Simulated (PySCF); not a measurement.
CH₇AlO₃, neutral, multiplicity 1. Atoms are numbered in the order given.

```xyz
12

Al     0.1735    -0.0466    -0.1725
C      1.5981     1.2362    -0.5425
H      2.2367     0.9055    -1.3797
H      2.2610     1.3857     0.3256
H      1.1912     2.2216    -0.8232
O      0.5009    -1.4892     0.7461
H      1.3414    -1.9426     0.7998
O     -1.2257    -0.1423    -1.2078
H     -1.2446    -0.3023    -2.1502
O     -1.1119     0.4904     1.2431
H     -1.0301    -0.3156     1.7836
H     -1.9059     0.3657     0.6891
```
Charge 0, spin multiplicity 1.

The structure is a stationary point at PBE0-D3(BJ)/def2-SVP. Other conformers were not sampled.

Calculation: PBE/pcSseg-1 (PySCF).

GIAO shieldings, no solvent; atoms listed in one row are averaged. δ = σ(ref) − σ: ¹³C against TMS (σ = 182.0 ppm); ¹H against TMS (σ = 31.49 ppm); ¹⁷O against H2O (σ = 334.3 ppm), references at their B3LYP-D3(BJ)/def2-TZVP geometries, non-relativistic.

| nucleus | atoms | count | δ (ppm) |
|---|---|---|---|
| ¹³C | C2 | 1 | -16.2 |
| ¹H | H12 | 1 | 4.30 |
| ¹H | H11 | 1 | 3.80 |
| ¹H | H7 | 1 | 1.18 |
| ¹H | H9 | 1 | 1.01 |
| ¹H | H3, H4, H5 | 3 | -0.53 |
| ¹⁷O | O10 | 1 | 64.1 |
| ¹⁷O | O6 | 1 | 40.1 |
| ¹⁷O | O8 | 1 | 34.3 |
